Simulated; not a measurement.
C$_{2}$H$_{10}$OSi, closed shell: a nudged elastic band.

in.yaml

```yaml
crystal:
  periodic: [false, false, false]
  atoms:
    - {symbol: Si, position_ang: [-1.662543, -0.166710, 0.334097]}
    - {symbol: C, position_ang: [-0.735035, -1.401357, 1.380802]}
    - {symbol: H, position_ang: [-1.568199, -0.508718, -1.115649]}
    - {symbol: H, position_ang: [-3.111063, -0.147165, 0.680795]}
    - {symbol: H, position_ang: [-1.135157, 1.213181, 0.512854]}
    - {symbol: H, position_ang: [0.660441, -0.133707, -1.628372]}
    - {symbol: O, position_ang: [1.370948, -0.055470, -0.987145]}
    - {symbol: C, position_ang: [1.844575, 1.273041, -0.999229]}
    - {symbol: H, position_ang: [-1.136828, -2.407803, 1.244490]}
    - {symbol: H, position_ang: [-0.811995, -1.145773, 2.439997]}
    - {symbol: H, position_ang: [0.318232, -1.402111, 1.094863]}
    - {symbol: H, position_ang: [1.064632, 1.992908, -0.724341]}
    - {symbol: H, position_ang: [2.642680, 1.334969, -0.258966]}
    - {symbol: H, position_ang: [2.259411, 1.554817, -1.974197]}
basis:
  gaussian: {orbitals: def2-SVP}
hamiltonian: {xc: pbe0, dispersion: d4}
neb:
  images: 1
  climbing: true
  max_iterations: 30
  initial_path: idpp
  final_atoms:
    - {symbol: Si, position_ang: [-0.967663, 1.551492, 0.436941]}
    - {symbol: C, position_ang: [0.123172, -2.265591, 0.858073]}
    - {symbol: H, position_ang: [-1.452099, 2.796325, -0.223906]}
    - {symbol: H, position_ang: [-1.882006, 0.440908, 0.049727]}
    - {symbol: H, position_ang: [-0.954169, 1.721165, 1.907608]}
    - {symbol: H, position_ang: [0.716137, -1.351642, 0.871561]}
    - {symbol: O, position_ang: [0.579332, 1.220762, -0.007552]}
    - {symbol: C, position_ang: [0.935349, 0.955296, -1.344088]}
    - {symbol: H, position_ang: [-0.287928, -2.419086, -0.139812]}
    - {symbol: H, position_ang: [-0.694108, -2.179002, 1.573954]}
    - {symbol: H, position_ang: [0.750635, -3.115392, 1.125913]}
    - {symbol: H, position_ang: [0.423638, 0.063907, -1.725599]}
    - {symbol: H, position_ang: [0.698321, 1.801803, -1.999374]}
    - {symbol: H, position_ang: [2.011489, 0.779154, -1.383445]}
```

Command:

```bash
dft run in.yaml --threads 8 --pin off --events-out ev --progress --plain --max-ram 19148MiB
```

What the program printed:

```
Functional definition: PBE0
  name "PBE0"
  cite "Adamo & Barone, J. Chem. Phys. 110, 6158 (1999) doi:10.1063/1.478522"
  cite "Perdew, Burke & Ernzerhof, Phys. Rev. Lett. 77, 3865 (1996) doi:10.1103/PhysRevLett.77.3865"
  parent pbe
  parameter a = 0.25
  parameter kappa = 0.804
  parameter beta = 0.06672455060314922
  exchange = (1 - a)*pbe_x(kappa = kappa, mu = beta*pi^2/3) + a*exact_x
  correlation = pbe_c(beta = beta)
1191 factors; integrals over basis functions are off by at most 3.6e-4 eV
mean field evaluation 1: about -12140.6577 eV, gradient 5.5e1 eV
mean field evaluation 2: about -12137.9892 eV, gradient 6.5e1 eV
mean field evaluation 4: about -12147.3642 eV, gradient 2.6e0 eV
mean field evaluation 8: about -12147.3952 eV, gradient 8.1e-2 eV
mean field -12147.39518937 eV, -446.4085394090 hartree, gradient 1.0e-5 eV, S^2 0.000000; 0 other end points of the search recorded, 0 dependent functions left out
the calculation of the forces begins
reference -12147.39521990 eV, -446.4085405311 hartree; 22, 22 occupied and 88, 88 virtual orbitals, 1191 factors
1191 factors; integrals over basis functions are off by at most 1.1e-3 eV
mean field evaluation 16: about -12141.4656 eV, gradient 5.5e1 eV
mean field -12148.08813490 eV, -446.4340046877 hartree, gradient 1.5e-5 eV, S^2 0.000000; 0 other end points of the search recorded, 0 dependent functions left out
the calculation of the forces begins
reference -12148.08816625 eV, -446.4340058397 hartree; 22, 22 occupied and 88, 88 virtual orbitals, 1191 factors
WARN: NEB end point (image 0): max|allowed force component| = 6.579e-1 eV/Å (the criterion of neb.relax_end_points is 1.000e-2). That is over neb.f_tol: it is no minimum, so the barrier can be far off. Relax it first
WARN: NEB end point (image 2): max|allowed force component| = 5.729e-1 eV/Å (the criterion of neb.relax_end_points is 1.000e-2). That is over neb.f_tol: it is no minimum, so the barrier can be far off. Relax it first
1191 factors; integrals over basis functions are off by at most 6.4e-4 eV
mean field evaluation 32: about -12092.4826 eV, gradient 1.3e2 eV
mean field -12139.95672001 eV, -446.1351807021 hartree, gradient 3.4e-5 eV, S^2 0.000000; 0 other end points of the search recorded, 0 dependent functions left out
the calculation of the forces begins
reference -12139.95675051 eV, -446.1351818230 hartree; 22, 22 occupied and 88, 88 virtual orbitals, 1191 factors
NEB iter   1: max|band force component| = 3.611e0 eV/Å  barrier→ = 7.4022 eV  barrier← = 8.0956 eV  Δτ_max = 0.2000 Å  (78 SCF iters)
NEB iter   2: max|band force component| = 4.085e0 eV/Å  barrier→ = 5.5644 eV  barrier← = 6.2577 eV  Δτ_max = 0.2000 Å  (34 SCF iters)
NEB iter   3: max|band force component| = 4.382e0 eV/Å  barrier→ = 3.5305 eV  barrier← = 4.2239 eV  Δτ_max = 0.2000 Å  (31 SCF iters)
NEB iter   4: max|band force component| = 2.728e0 eV/Å  barrier→ = 2.1617 eV  barrier← = 2.8551 eV  Δτ_max = 0.1008 Å  (29 SCF iters)
NEB iter   5: max|band force component| = 2.044e0 eV/Å  barrier→ = 1.5186 eV  barrier← = 2.2119 eV  Δτ_max = 0.0995 Å  (27 SCF iters)
NEB iter   6: max|band force component| = 1.221e0 eV/Å  barrier→ = 1.0456 eV  barrier← = 1.7390 eV  Δτ_max = 0.1015 Å  (27 SCF iters)
NEB iter   7: max|band force component| = 1.500e0 eV/Å  barrier→ = 0.7704 eV  barrier← = 1.4637 eV  Δτ_max = 0.0492 Å  (26 SCF iters)
NEB iter   8: max|band force component| = 6.161e-1 eV/Å  barrier→ = 0.5913 eV  barrier← = 1.2847 eV  Δτ_max = 0.1022 Å  (24 SCF iters)
NEB iter   9: max|band force component| = 2.595e-1 eV/Å  barrier→ = 0.3847 eV  barrier← = 1.0781 eV  CI = image 1  Δτ_max = 0.1976 Å  (25 SCF iters)
NEB iter  10: max|band force component| = 4.245e-1 eV/Å  barrier→ = 0.2291 eV  barrier← = 0.9225 eV  CI = image 1  Δτ_max = 0.0991 Å  (26 SCF iters)
NEB iter  11: max|band force component| = 3.028e-1 eV/Å  barrier→ = 0.1834 eV  barrier← = 0.8768 eV  CI = image 1  Δτ_max = 0.1003 Å  (23 SCF iters)
NEB iter  12: max|band force component| = 3.442e-1 eV/Å  barrier→ = 0.1485 eV  barrier← = 0.8419 eV  CI = image 1  Δτ_max = 0.1974 Å  (23 SCF iters)
NEB iter  13: max|band force component| = 2.552e-1 eV/Å  barrier→ = 0.0996 eV  barrier← = 0.7930 eV  CI = image 1  Δτ_max = 0.1992 Å  (25 SCF iters)
NEB iter  14: max|band force component| = 3.500e-1 eV/Å  barrier→ = 0.0867 eV  barrier← = 0.7801 eV  CI = image 1  Δτ_max = 0.1004 Å  (26 SCF iters)
NEB iter  15: max|band force component| = 4.526e-1 eV/Å  barrier→ = 0.0876 eV  barrier← = 0.7810 eV  CI = image 1  Δτ_max = 0.0993 Å  (23 SCF iters)
NEB iter  16: max|band force component| = 3.224e-1 eV/Å  barrier→ = 0.0793 eV  barrier← = 0.7726 eV  CI = image 1  Δτ_max = 0.1957 Å  (23 SCF iters)
NEB iter  17: max|band force component| = 2.426e-1 eV/Å  barrier→ = 0.0685 eV  barrier← = 0.7619 eV  CI = image 1  Δτ_max = 0.2000 Å  (25 SCF iters)
NEB iter  18: max|band force component| = 4.144e-1 eV/Å  barrier→ = 0.0659 eV  barrier← = 0.7593 eV  CI = image 1  Δτ_max = 0.2000 Å  (25 SCF iters)
NEB iter  19: max|band force component| = 5.064e-1 eV/Å  barrier→ = 0.0606 eV  barrier← = 0.7540 eV  CI = image 1  Δτ_max = 0.1982 Å  (26 SCF iters)
NEB iter  20: max|band force component| = 9.554e-1 eV/Å  barrier→ = 0.0711 eV  barrier← = 0.7644 eV  CI = image 1  Δτ_max = 0.0992 Å  (26 SCF iters)
NEB iter  21: max|band force component| = 7.921e-1 eV/Å  barrier→ = 0.0548 eV  barrier← = 0.7482 eV  CI = image 1  Δτ_max = 0.1966 Å  (23 SCF iters)
NEB iter  22: max|band force component| = 3.754e-1 eV/Å  barrier→ = 0.0541 eV  barrier← = 0.7475 eV  CI = image 1  Δτ_max = 0.2000 Å  (26 SCF iters)
NEB iter  23: max|band force component| = 2.251e-1 eV/Å  barrier→ = 0.0629 eV  barrier← = 0.7563 eV  CI = image 1  Δτ_max = 0.1966 Å  (26 SCF iters)
NEB iter  24: max|band force component| = 1.396e-1 eV/Å  barrier→ = 0.0507 eV  barrier← = 0.7441 eV  CI = image 1  Δτ_max = 0.2000 Å  (26 SCF iters)
NEB iter  25: max|band force component| = 3.192e-1 eV/Å  barrier→ = 0.0419 eV  barrier← = 0.7353 eV  CI = image 1  Δτ_max = 0.1005 Å  (27 SCF iters)
NEB iter  26: max|band force component| = 4.495e-1 eV/Å  barrier→ = 0.0406 eV  barrier← = 0.7340 eV  CI = image 1  Δτ_max = 0.0644 Å  (22 SCF iters)
NEB iter  27: max|band force component| = 2.156e-1 eV/Å  barrier→ = 0.0336 eV  barrier← = 0.7269 eV  CI = image 1  Δτ_max = 0.2000 Å  (23 SCF iters)
NEB iter  28: max|band force component| = 3.918e-1 eV/Å  barrier→ = 0.0282 eV  barrier← = 0.7216 eV  CI = image 1  Δτ_max = 0.0992 Å  (26 SCF iters)
NEB iter  29: max|band force component| = 5.276e-1 eV/Å  barrier→ = 0.0341 eV  barrier← = 0.7275 eV  CI = image 1  Δτ_max = 0.0992 Å  (24 SCF iters)
NEB iter  30: max|band force component| = 4.229e-1 eV/Å  barrier→ = 0.0378 eV  barrier← = 0.7312 eV  CI = image 1  Δτ_max = 0.1963 Å  (23 SCF iters)
Error: NEB band did not converge after 30 iterations: max|band force component| = 4.23e-1 eV/Å (threshold 5.0e-2); raise `neb.max_iterations` in a new run, which can start from the last band evaluated (`neb.initial_path`, with `crystal.atoms` and `neb.final_atoms` set to its first and last images), add images, or start from endpoints closer to local minima. Where this run's directory can be resumed (`checkpoint.write`), a resume goes on for up to `neb.max_iterations` more; to start a new run from the last band, take its images' positions from the `neb_iteration` event of iteration 30 (`data.images[].positions_ang`), in the event stream of the run that computed that iteration (not this run's, if it was resumed behind it). With `checkpoint.write`, `steps/00-neb/state/checkpoint.json` in the run directory holds the last saved band, under `neb.evaluated.images[].positions_ang` (a band under a hybrid functional on support functions is neither saved nor resumed: `neb.initial_path` says where its path is): check the last entry of `neb.iterations` there, which is earlier than 30 if that iteration was not saved or its write failed. If the band's step has no `state` directory and holds `state.next`, a write was cut short, and the file is under `state.next` instead (behind a loss of power it can be under `state.prev`)
a run's events are kept only if it was started with --events-out <file>, and are in that file

[the SCF lines of later steps are left out]
```

Hardware: 8 CPU threads of an Arm Neoverse V2, shared host. Wall time 24 s; peak host memory 0.6 GiB.


The run did not converge within its limit. One image cannot map a path; it gives at best a single point between the ends.